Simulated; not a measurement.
Nudged elastic band run: C2H7BN2Si

input.yaml

```yaml
crystal:
  periodic: [false, false, false]
  atoms:
    - { symbol: C, position_ang: [1.421402, -1.939911, -0.449367] }
    - { symbol: "N", position_ang: [1.681876, -1.230369, 0.579093] }
    - { symbol: Si, position_ang: [0.719731, 0.1518, 1.23971] }
    - { symbol: "N", position_ang: [-0.690069, 0.591158, 0.25429] }
    - { symbol: B, position_ang: [-1.97542, 0.477196, -0.230931] }
    - { symbol: C, position_ang: [-1.049856, 1.55991, -0.884822] }
    - { symbol: H, position_ang: [2.088534, -2.758539, -0.730416] }
    - { symbol: H, position_ang: [0.547953, -1.799682, -1.103566] }
    - { symbol: H, position_ang: [0.256276, -0.275731, 2.594401] }
    - { symbol: H, position_ang: [1.647157, 1.321018, 1.289681] }
    - { symbol: H, position_ang: [-2.978033, -0.131064, -0.111004] }
    - { symbol: H, position_ang: [-1.112749, 2.609635, -0.601631] }
    - { symbol: H, position_ang: [-0.5365, 1.389878, -1.830538] }
basis:
  gaussian: { orbitals: "6-31G" }
hamiltonian:
  xc: b3lyp
  dispersion: d4
neb:
  order_check: false
  images: 9
  f_tol: 0.05
  max_iterations: 30
  final_atoms:
    - { symbol: C, position_ang: [1.66939194, -2.38364224, -0.04173231] }
    - { symbol: "N", position_ang: [0.76142912, -1.69159953, 0.53175651] }
    - { symbol: Si, position_ang: [0.73302595, 0.11436515, 0.66480918] }
    - { symbol: "N", position_ang: [-0.78765051, 0.65508585, -0.04812251] }
    - { symbol: B, position_ang: [-2.0298738, 0.5476518, -0.62150138] }
    - { symbol: C, position_ang: [-1.48817264, 1.9928471, -0.33779052] }
    - { symbol: H, position_ang: [1.58475123, -3.47329627, -0.07197602] }
    - { symbol: H, position_ang: [2.5675132, -1.97113167, -0.52927498] }
    - { symbol: H, position_ang: [0.78222214, 0.46451477, 2.12030641] }
    - { symbol: H, position_ang: [1.88252214, 0.774249, -0.06474809] }
    - { symbol: H, position_ang: [-2.82842539, -0.22582825, -1.01043561] }
    - { symbol: H, position_ang: [-1.79568346, 2.55988257, 0.54080433] }
    - { symbol: H, position_ang: [-1.0307479, 2.60220072, -1.117195] }
  initial_path:
    images:
      - { positions_ang: [[1.421402, -1.939911, -0.449367], [1.681876, -1.230369, 0.579093], [0.719731, 0.1518, 1.23971], [-0.690069, 0.591158, 0.25429], [-1.97542, 0.477196, -0.230931], [-1.049856, 1.55991, -0.884822], [2.088534, -2.758539, -0.730416], [0.547953, -1.799682, -1.103566], [0.256276, -0.275731, 2.594401], [1.647157, 1.321018, 1.289681], [-2.978033, -0.131064, -0.111004], [-1.112749, 2.609635, -0.601631], [-0.5365, 1.389878, -1.830538]] }
      - { positions_ang: [[1.43597669, -1.98423474, -0.41233587], [1.59849407, -1.27983441, 0.6253891], [0.69918385, 0.16091595, 1.1541656], [-0.59529006, 0.57189881, 0.06417862], [-1.94246648, 0.4413349, -0.25230345], [-1.05905664, 1.58573375, -0.82466249], [2.04955912, -2.83025279, -0.63138423], [0.69979497, -1.76734857, -1.12457873], [0.17320256, -0.13503916, 2.48806299], [1.67634709, 1.2830725, 1.21054627], [-2.93073253, -0.17452118, -0.08800477], [-1.07842496, 2.55085123, -0.41337924], [-0.70628569, 1.5427227, -1.7807938]] }
      - { positions_ang: [[1.45055138, -2.02855847, -0.37530475], [1.51511215, -1.32929983, 0.6716852], [0.67863671, 0.17003189, 1.0686212], [-0.50051112, 0.55263962, -0.12593276], [-1.90951296, 0.40547381, -0.2736759], [-1.06825729, 1.6115575, -0.76450298], [2.01058425, -2.90196658, -0.53235246], [0.85163695, -1.73501514, -1.14559146], [0.09012911, 0.00565269, 2.38172498], [1.70553718, 1.245127, 1.13141155], [-2.88343205, -0.21797836, -0.06500555], [-1.04410092, 2.49206747, -0.22512748], [-0.87607138, 1.6955674, -1.73104959]] }
      - { positions_ang: [[1.46512607, -2.07288221, -0.33827362], [1.43173022, -1.37876524, 0.71798131], [0.65808956, 0.17914784, 0.9830768], [-0.40573219, 0.53338044, -0.31604414], [-1.87655944, 0.36961271, -0.29504834], [-1.07745793, 1.63738125, -0.70434347], [1.97160937, -2.97368037, -0.43332069], [1.00347892, -1.7026817, -1.1666042], [0.00705567, 0.14634453, 2.27538697], [1.73472727, 1.20718151, 1.05227682], [-2.83613158, -0.26143554, -0.04200632], [-1.00977688, 2.4332837, -0.03687573], [-1.04585707, 1.84841209, -1.68130539]] }
      - { positions_ang: [[1.47970076, -2.11720594, -0.30124249], [1.3483483, -1.42823066, 0.76427741], [0.63754242, 0.18826378, 0.8975324], [-0.31095325, 0.51412125, -0.50615551], [-1.84360592, 0.33375162, -0.31642079], [-1.08665858, 1.663205, -0.64418396], [1.9326345, -3.04539416, -0.33428892], [1.1553209, -1.67034827, -1.18761693], [-0.07601778, 0.28703637, 2.16904896], [1.76391736, 1.16923601, 0.97314209], [-2.7888311, -0.30489273, -0.0190071], [-0.97545284, 2.37449994, 0.15137603], [-1.21564276, 2.00125679, -1.63156119]] }
      - { positions_ang: [[1.49427545, -2.16152968, -0.26421136], [1.26496637, -1.47769607, 0.81057351], [0.61699527, 0.19737973, 0.811988], [-0.21617431, 0.49486206, -0.69626689], [-1.8106524, 0.29789052, -0.33779324], [-1.09585922, 1.68902875, -0.58402445], [1.89365962, -3.11710795, -0.23525715], [1.30716287, -1.63801484, -1.20862966], [-0.15909122, 0.42772821, 2.06271095], [1.79310745, 1.13129051, 0.89400737], [-2.74153063, -0.34834991, 0.00399213], [-0.9411288, 2.31571617, 0.33962779], [-1.38542846, 2.15410149, -1.58181699]] }
      - { positions_ang: [[1.52929875, -2.20595219, -0.21971555], [1.16425892, -1.52047676, 0.75481011], [0.64020141, 0.18077681, 0.78255224], [-0.33046955, 0.52690682, -0.56663802], [-1.85449668, 0.34784278, -0.39453487], [-1.17432191, 1.74979242, -0.53477766], [1.83187794, -3.18834561, -0.20260093], [1.55923294, -1.70463821, -1.07275872], [0.02917145, 0.43508553, 2.07423004], [1.81099039, 1.05988221, 0.70225628], [-2.75890958, -0.32384558, -0.19889342], [-1.11203974, 2.36454945, 0.3798631], [-1.31449234, 2.24372134, -1.48889259]] }
      - { positions_ang: [[1.56432205, -2.2503747, -0.17521974], [1.06355147, -1.56325746, 0.69904671], [0.66340755, 0.1641739, 0.75311647], [-0.44476479, 0.55895158, -0.43700914], [-1.89834096, 0.39779503, -0.4512765], [-1.25278459, 1.81055609, -0.48553087], [1.77009626, -3.25958327, -0.1699447], [1.811303, -1.77126157, -0.93688779], [0.21743412, 0.44244284, 2.08574913], [1.82887332, 0.98847391, 0.51050518], [-2.77628854, -0.29934124, -0.40177897], [-1.28295067, 2.41338273, 0.42009841], [-1.24355623, 2.33334118, -1.39596819]] }
      - { positions_ang: [[1.59934534, -2.29479722, -0.13072393], [0.96284402, -1.60603815, 0.64328331], [0.68661368, 0.14757098, 0.72368071], [-0.55906003, 0.59099633, -0.30738026], [-1.94218524, 0.44774729, -0.50801813], [-1.33124728, 1.87131976, -0.43628409], [1.70831458, -3.33082094, -0.13728847], [2.06337307, -1.83788494, -0.80101685], [0.4056968, 0.44980015, 2.09726822], [1.84675626, 0.91706561, 0.31875409], [-2.79366749, -0.27483691, -0.60466452], [-1.4538616, 2.46221601, 0.46033371], [-1.17262012, 2.42296103, -1.3030438]] }
      - { positions_ang: [[1.63436864, -2.33921973, -0.08622812], [0.86213657, -1.64881884, 0.58751991], [0.70981982, 0.13096806, 0.69424494], [-0.67335527, 0.62304109, -0.17775139], [-1.98602952, 0.49769954, -0.56475975], [-1.40970996, 1.93208343, -0.3870373], [1.6465329, -3.4020586, -0.10463225], [2.31544313, -1.9045083, -0.66514592], [0.59395947, 0.45715746, 2.10878732], [1.8646392, 0.8456573, 0.127003], [-2.81104644, -0.25033258, -0.80755006], [-1.62477253, 2.51104929, 0.50056902], [-1.10168401, 2.51258087, -1.2101194]] }
      - { positions_ang: [[1.66939194, -2.38364224, -0.04173231], [0.76142912, -1.69159953, 0.53175651], [0.73302595, 0.11436515, 0.66480918], [-0.78765051, 0.65508585, -0.04812251], [-2.0298738, 0.5476518, -0.62150138], [-1.48817264, 1.9928471, -0.33779052], [1.58475123, -3.47329627, -0.07197602], [2.5675132, -1.97113167, -0.52927498], [0.78222214, 0.46451477, 2.12030641], [1.88252214, 0.774249, -0.06474809], [-2.82842539, -0.22582825, -1.01043561], [-1.79568346, 2.55988257, 0.54080433], [-1.0307479, 2.60220072, -1.117195]] }
```

Run as:

```bash
$ dft run input.yaml --threads 1 --pin off --max-ram 2048MiB --backend cpu --events-out ev --progress --plain --runs-dir out
```

Output, in part (warnings, iteration lines):

```
WARN: NEB end point (image 0): max|allowed force component| = 8.373e-2 eV/Å (the criterion of neb.relax_end_points is 1.000e-2). That is over neb.f_tol: it is no minimum, so the barrier can be far off. Relax it first
NEB end point (image 10): max|allowed force component| = 1.134e-2 eV/Å (the criterion of neb.relax_end_points is 1.000e-2)
NEB iter   1: max|band force component| = 8.173e0 eV/Å  barrier→ = 2.1007 eV  barrier← = 1.9673 eV  Δτ_max = 0.2000 Å  (283 SCF iters)
NEB iter   2: max|band force component| = 2.915e0 eV/Å  barrier→ = 1.0668 eV  barrier← = 0.9334 eV  Δτ_max = 0.2000 Å  (266 SCF iters)
NEB iter   3: max|band force component| = 2.641e0 eV/Å  barrier→ = 0.9585 eV  barrier← = 0.8251 eV  Δτ_max = 0.0992 Å  (273 SCF iters)
NEB iter   4: max|band force component| = 1.218e0 eV/Å  barrier→ = 0.5677 eV  barrier← = 0.4343 eV  Δτ_max = 0.1000 Å  (248 SCF iters)
NEB iter   5: max|band force component| = 9.281e-1 eV/Å  barrier→ = 0.4618 eV  barrier← = 0.3284 eV  Δτ_max = 0.1026 Å  (237 SCF iters)
NEB iter   6: max|band force component| = 5.834e-1 eV/Å  barrier→ = 0.3579 eV  barrier← = 0.2246 eV  Δτ_max = 0.1025 Å  (252 SCF iters)
NEB iter   7: max|band force component| = 5.839e-1 eV/Å  barrier→ = 0.2901 eV  barrier← = 0.1567 eV  Δτ_max = 0.0502 Å  (253 SCF iters)
NEB iter   8: max|band force component| = 2.724e-1 eV/Å  barrier→ = 0.2652 eV  barrier← = 0.1318 eV  CI = image 5  Δτ_max = 0.1001 Å  (234 SCF iters)
NEB iter   9: max|band force component| = 3.715e-1 eV/Å  barrier→ = 0.2500 eV  barrier← = 0.1166 eV  CI = image 5  Δτ_max = 0.0500 Å  (255 SCF iters)
NEB iter  10: max|band force component| = 6.967e-1 eV/Å  barrier→ = 0.2457 eV  barrier← = 0.1123 eV  CI = image 5  Δτ_max = 0.0251 Å  (233 SCF iters)
NEB iter  11: max|band force component| = 4.229e-1 eV/Å  barrier→ = 0.2394 eV  barrier← = 0.1060 eV  CI = image 5  Δτ_max = 0.0250 Å  (235 SCF iters)
NEB iter  12: max|band force component| = 4.093e-1 eV/Å  barrier→ = 0.2348 eV  barrier← = 0.1015 eV  CI = image 5  Δτ_max = 0.0125 Å  (235 SCF iters)
NEB iter  13: max|band force component| = 4.091e-1 eV/Å  barrier→ = 0.2341 eV  barrier← = 0.1008 eV  CI = image 5  Δτ_max = 0.0125 Å  (241 SCF iters)
NEB iter  14: max|band force component| = 4.181e-1 eV/Å  barrier→ = 0.2326 eV  barrier← = 0.0992 eV  CI = image 5  Δτ_max = 0.0250 Å  (239 SCF iters)
NEB iter  15: max|band force component| = 4.375e-1 eV/Å  barrier→ = 0.2294 eV  barrier← = 0.0960 eV  CI = image 5  Δτ_max = 0.0501 Å  (236 SCF iters)
NEB iter  16: max|band force component| = 4.565e-1 eV/Å  barrier→ = 0.2202 eV  barrier← = 0.0868 eV  CI = image 5  Δτ_max = 0.0998 Å  (229 SCF iters)
NEB iter  17: max|band force component| = 5.863e-1 eV/Å  barrier→ = 0.1947 eV  barrier← = 0.0613 eV  CI = image 8  Δτ_max = 0.0970 Å  (249 SCF iters)
NEB iter  18: max|band force component| = 1.114e0 eV/Å  barrier→ = 0.1930 eV  barrier← = 0.0596 eV  CI = image 4  Δτ_max = 0.0502 Å  (236 SCF iters)
NEB iter  19: max|band force component| = 6.262e-1 eV/Å  barrier→ = 0.1948 eV  barrier← = 0.0614 eV  CI = image 8  Δτ_max = 0.0989 Å  (237 SCF iters)
NEB iter  20: max|band force component| = 9.754e-1 eV/Å  barrier→ = 0.1897 eV  barrier← = 0.0563 eV  CI = image 8  Δτ_max = 0.0506 Å  (235 SCF iters)
NEB iter  21: max|band force component| = 7.992e-1 eV/Å  barrier→ = 0.1891 eV  barrier← = 0.0557 eV  CI = image 8  Δτ_max = 0.1009 Å  (230 SCF iters)
NEB iter  22: max|band force component| = 7.554e-1 eV/Å  barrier→ = 0.1886 eV  barrier← = 0.0552 eV  CI = image 8  Δτ_max = 0.1006 Å  (240 SCF iters)
NEB iter  23: max|band force component| = 4.691e-1 eV/Å  barrier→ = 0.1880 eV  barrier← = 0.0546 eV  CI = image 8  Δτ_max = 0.0995 Å  (242 SCF iters)
NEB iter  24: max|band force component| = 4.256e-1 eV/Å  barrier→ = 0.1880 eV  barrier← = 0.0546 eV  CI = image 8  Δτ_max = 0.1008 Å  (240 SCF iters)
NEB iter  25: max|band force component| = 8.467e-1 eV/Å  barrier→ = 0.1881 eV  barrier← = 0.0547 eV  CI = image 8  Δτ_max = 0.0501 Å  (240 SCF iters)
NEB iter  26: max|band force component| = 6.028e-1 eV/Å  barrier→ = 0.1854 eV  barrier← = 0.0520 eV  CI = image 8  Δτ_max = 0.0502 Å  (222 SCF iters)
NEB iter  27: max|band force component| = 5.806e-1 eV/Å  barrier→ = 0.1851 eV  barrier← = 0.0517 eV  CI = image 8  Δτ_max = 0.0252 Å  (229 SCF iters)
NEB iter  28: max|band force component| = 1.842e-1 eV/Å  barrier→ = 0.1849 eV  barrier← = 0.0515 eV  CI = image 8  Δτ_max = 0.0501 Å  (229 SCF iters)
NEB iter  29: max|band force component| = 1.497e-1 eV/Å  barrier→ = 0.1848 eV  barrier← = 0.0514 eV  CI = image 8  Δτ_max = 0.0501 Å  (233 SCF iters)
NEB iter  30: max|band force component| = 1.780e-1 eV/Å  barrier→ = 0.1846 eV  barrier← = 0.0512 eV  CI = image 8  Δτ_max = 0.0250 Å  (233 SCF iters)
Error: NEB band did not converge after 30 iterations: max|band force component| = 1.78e-1 eV/Å (threshold 5.0e-2); raise `neb.max_iterations` in a new run, which can start from the last band evaluated (`neb.initial_path`, with `crystal.atoms` and `neb.final_atoms` set to its first and last images), …
```

It did not converge within its limit. The band didn't meet its force threshold, so its energies are provisional: the largest band force was still 0.18 eV/Å, and over the last iterations the top stayed at 0.18 eV. The end points aren't both relaxed to the band's threshold either. Limits of this set-up: no polarisation functions.

Final band (atoms are numbered from 1 in the order of the input):

| image | path coordinate (Å) | energy (eV) | dihedral C1–N2–Si3–N4 (°) |
| --- | --- | --- | --- |
| 0 | 0.00 | 0.000 | -4 |
| 1 | 0.53 | 0.009 | -3 |
| 2 | 1.06 | 0.019 | -2 |
| 3 | 1.59 | 0.030 | -1 |
| 4 | 2.12 | 0.043 | 7 |
| 5 | 2.64 | 0.074 | 20 |
| 6 | 3.17 | 0.102 | 31 |
| 7 | 3.70 | 0.159 | 51 |
| 8 | 4.23 | 0.185 | 71 |
| 9 | 5.04 | 0.154 | 100 |
| 10 | 5.85 | 0.133 | 123 |

The run took 20 min on 1 thread of Arm Neoverse V1 (shared host), peak memory 0.18 GiB.
